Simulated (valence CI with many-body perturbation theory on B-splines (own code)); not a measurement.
# Mt XCV: electric-dipole lines

Calculated by relativistic CI+MBPT: five valence electrons over a frozen Dirac-Fock core [Ne], a basis of 11 s, 11 p, 10 d, 8 f, 5 g, 2 h functions for each j, with the one-electron correlation potential Σ1 (screened to all orders), the two-electron term Σ2, the three-electron term Σ3, Breit, model QED; selected single and double excitations, second order for the rest, scaled by the run's own slope (own B-spline code, finite nucleus).

No measured spectrum was set against this ion. As an estimate, large intervals hold to a few tenths of a per cent, small ones and those within an open d or f shell to about a per cent. Among the levels kept, up to 3900 cm⁻¹ of a level comes from second order outside the variational space, and about a tenth of that is noise between levels of different J, which matters for small intervals.

Lines 151 to 200 of 577 in falling wavelength, among levels below 482.88 Ry, chosen from the strongest by gf and those to the six lowest levels. Wavelengths and rates use the calculated energies. Electric multipoles are in the length gauge, E1 and E2 with the static RPA response of the core. Weak lines are less certain than strong ones. Lines between different terms over intervals too small for the method are left out, as are lines whose strength nearly cancels. The highest levels of a list are the least certain.

Levels are named by their leading jj configuration (3d3/2^4 stands for four electrons in 3d with j = 3/2), which in mixed levels can hold well under half, so a name can repeat and another be missing. Letters in brackets count levels of one name in rising energy.

```csv
λ vac (Å),Upper,Lower,A (s⁻¹),log gf,Branch %
13.74,(3s 3p1/2 3p3/2^2 3d5/2) J=3/2 [d],(3s 3p1/2 3p3/2^3) J=1/2,9.31e+11,-0.98,1.2
13.72,(3s 3p1/2 3p3/2^2 3d5/2) J=5/2 [f],(3s 3p1/2 3p3/2^3) J=3/2 [b],4.30e+12,-0.14,3.5
13.70,(3s^2 3p1/2 3d5/2^2) J=9/2,(3s^2 3p1/2 3p3/2 3d5/2) J=9/2,1.44e+12,-0.39,27.8
13.70,(3s 3p1/2 3p3/2^2 3d5/2) J=7/2 [e],(3s 3p1/2 3p3/2^3) J=5/2,3.67e+12,-0.08,4.9
13.70,(3s^2 3p1/2 3d5/2^2) J=1/2,(3s^2 3p1/2 3p3/2 3d5/2) J=3/2 [b],4.55e+12,-0.59,68.6
13.69,(3s 3p1/2^2 3d5/2^2) J=1/2,(3s 3p1/2^2 3p3/2 3d5/2) J=3/2 [b],3.16e+12,-0.75,48.5
13.68,(3s^2 3p1/2 3d5/2^2) J=3/2,(3s^2 3p1/2 3p3/2 3d5/2) J=5/2 [a],7.65e+11,-1.07,12.2
13.68,(3s^2 3p3/2 3d3/2 3d5/2) J=3/2 [c],(3s^2 3p3/2^2 3d3/2) J=1/2,2.98e+12,-0.48,1.2
13.68,(3s^2 3p3/2 3d3/2 3d5/2) J=7/2 [c],(3s^2 3p3/2^2 3d3/2) J=5/2,4.15e+12,-0.03,2.1
13.67,(3s 3p1/2^2 3d3/2 3d5/2) J=3/2 [a],(3s 3p1/2^2 3p3/2 3d3/2) J=3/2 [a],6.58e+11,-1.13,22.7
13.67,(3s^2 3p3/2^2 3d5/2) J=5/2 [b],(3s^2 3p3/2^3) J=3/2,6.06e+12,0.01,92.0
13.67,(3s^2 3p1/2 3p3/2 3d5/2) J=5/2 [b],(3s^2 3p1/2 3p3/2^2) J=3/2,4.34e+12,-0.14,82.3
13.66,(3s 3p1/2 3p3/2^2 3d5/2) J=3/2 [b],(3s 3p1/2 3p3/2^3) J=3/2 [a],1.29e+12,-0.84,3.4
13.65,(3s^2 3p1/2 3d3/2 3d5/2) J=7/2 [b],(3s^2 3p1/2 3p3/2 3d3/2) J=5/2 [b],2.73e+12,-0.21,1.3
13.65,(3s 3p1/2^2 3d5/2^2) J=1/2,(3s 3p1/2^2 3p3/2 3d5/2) J=1/2,1.44e+12,-1.09,22.1
13.63,(3s 3p1/2 3p3/2^2 3d5/2) J=3/2 [e],(3s 3p1/2 3p3/2^3) J=1/2,3.09e+12,-0.46,2.8
13.63,(3s 3p1/2 3p3/2^2 3d5/2) J=5/2 [e],(3s 3p1/2 3p3/2^3) J=5/2,1.29e+12,-0.67,2.3
13.63,(3s^2 3p1/2 3d5/2^2) J=5/2,(3s^2 3p1/2 3p3/2 3d5/2) J=5/2 [a],3.20e+12,-0.27,54.8
13.60,(3s^2 3p1/2 3d5/2^2) J=3/2,(3s^2 3p1/2 3p3/2 3d5/2) J=3/2 [a],3.58e+12,-0.40,57.1
13.60,(3s 3p1/2^2 3d5/2^2) J=5/2,(3s 3p1/2^2 3p3/2 3d5/2) J=5/2,3.21e+12,-0.27,56.4
13.58,(3s^2 3p1/2 3d3/2 3d5/2) J=5/2 [b],(3s^2 3p1/2 3p3/2 3d3/2) J=3/2 [a],4.97e+11,-1.08,4.1
13.57,(3s^2 3p1/2 3p3/2 3d5/2) J=3/2 [b],(3s^2 3p1/2 3p3/2^2) J=5/2,3.58e+11,-1.40,11.1
13.57,(3s 3p1/2^2 3d5/2^2) J=3/2,(3s 3p1/2^2 3p3/2 3d5/2) J=3/2 [a],2.11e+12,-0.63,35.7
13.56,(3s^2 3p3/2 3d3/2 3d5/2) J=3/2 [c],(3s^2 3p3/2^2 3d3/2) J=3/2 [a],1.03e+12,-0.95,0.4
13.55,(3s 3p1/2^2 3p3/2 3d5/2) J=7/2 [b],(3s 3p1/2^2 3p3/2^2) J=5/2,1.20e+12,-0.58,3.7
13.55,(3s 3p1/2^2 3d3/2 3d5/2) J=7/2 [b],(3s 3p1/2^2 3p3/2 3d3/2) J=7/2,3.23e+11,-1.15,10.9
13.54,(3s 3p1/2 3p3/2^2 3d5/2) J=5/2 [c],(3s 3p1/2 3p3/2^3) J=3/2 [a],2.15e+12,-0.45,3.6
13.54,(3s^2 3p1/2 3d5/2^2) J=7/2,(3s^2 3p1/2 3p3/2 3d5/2) J=7/2 [a],1.56e+12,-0.47,26.3
13.53,(3s^2 3p3/2 3d3/2 3d5/2) J=5/2 [c],(3s^2 3p3/2^2 3d3/2) J=5/2,1.03e+12,-0.77,0.5
13.52,(3s 3p1/2^2 3d5/2^2) J=9/2,(3s 3p1/2^2 3p3/2 3d5/2) J=9/2,1.40e+12,-0.42,27.4
13.49,(3s^2 3p3/2 3d3/2 3d5/2) J=9/2 [b],(3s^2 3p3/2^2 3d3/2) J=7/2,4.53e+12,0.09,2.8
13.47,(3s^2 3p3/2 3d3/2 3d5/2) J=5/2 [d],(3s^2 3p3/2^2 3d3/2) J=3/2 [a],4.46e+11,-1.14,0.2
13.40,(3s 3p1/2^2 3d3/2 3d5/2) J=5/2 [b],(3s 3p1/2^2 3p3/2 3d3/2) J=5/2 [a],6.79e+11,-0.96,23.1
13.33,(3s^2 3p1/2 3p3/2 3d5/2) J=3/2 [b],(3s^2 3p1/2 3p3/2^2) J=3/2,1.82e+09,-3.71,0.1
13.29,(3s^2 3p1/2 3p3/2 3d5/2) J=1/2,(3s^2 3p1/2 3p3/2^2) J=3/2,3.37e+11,-1.75,8.4
7.461,(3s^2 3p1/2 3p3/2^2) J=5/2,(3s^2 3p1/2^2 3d5/2) J=5/2,2.06e+09,-3.99,2.3
5.725,(3s^2 3p1/2 3p3/2^2) J=5/2,(3s^2 3p1/2^2 3d3/2) J=3/2,4.77e+10,-2.85,53.1
5.228,(3s 3p1/2^2 3p3/2 3d3/2) J=7/2,(3s^2 3p1/2^2 3d5/2) J=5/2,2.04e+11,-2.17,61.0
5.177,(3s 3p1/2^2 3p3/2 3d3/2) J=3/2 [b],(3s^2 3p1/2^2 3d5/2) J=5/2,2.19e+10,-3.45,0.1
5.175,(3s^2 3p1/2 3d3/2^2) J=5/2,(3s^2 3p1/2^2 3d5/2) J=5/2,2.25e+10,-3.27,0.3
5.077,(3s 3p1/2^2 3p3/2 3d3/2) J=5/2 [b],(3s^2 3p1/2^2 3d5/2) J=5/2,1.31e+10,-3.52,0.0
4.923,(3s^2 3p1/2 3d3/2^2) J=3/2,(3s^2 3p1/2^2 3d5/2) J=5/2,2.37e+10,-3.46,0.0
4.443,(3s 3p1/2 3p3/2^2 3d5/2) J=7/2 [a],(3s^2 3p1/2 3p3/2 3d5/2) J=5/2 [b],7.56e+12,-0.75,27.9
4.406,(3s 3p1/2 3p3/2^2 3d3/2) J=5/2 [b],(3s^2 3p1/2 3p3/2 3d3/2) J=3/2 [c],9.24e+12,-0.79,8.4
4.399,(3s 3p1/2 3p3/2^2 3d5/2) J=9/2 [b],(3s^2 3p1/2 3p3/2 3d5/2) J=7/2 [b],8.99e+12,-0.58,40.3
4.385,(3s 3p1/2 3p3/2^3) J=3/2 [a],(3s^2 3p1/2 3p3/2^2) J=1/2,1.35e+12,-1.81,3.5
4.372,(3s 3p1/2 3p3/2^2 3d5/2) J=9/2 [a],(3s^2 3p1/2 3p3/2 3d5/2) J=7/2 [a],2.21e+13,-0.20,95.1
4.371,(3s 3p1/2 3p3/2^2 3d3/2) J=5/2 [c],(3s^2 3p1/2 3p3/2 3d3/2) J=3/2 [c],5.96e+12,-0.99,3.8
4.371,(3s 3p1/2 3p3/2^2 3d3/2) J=5/2 [a],(3s^2 3p1/2 3p3/2 3d3/2) J=3/2 [b],6.46e+12,-0.95,24.9
4.369,(3s 3p1/2 3p3/2^2 3d5/2) J=1/2 [b],(3s^2 3p1/2 3p3/2 3d5/2) J=3/2 [b],1.65e+13,-1.02,50.1
```

The calculation behind this needed 2.1 min of wall time on one thread of Intel Xeon Platinum 8488C (Sapphire Rapids). The host was shared, so the time is rough.
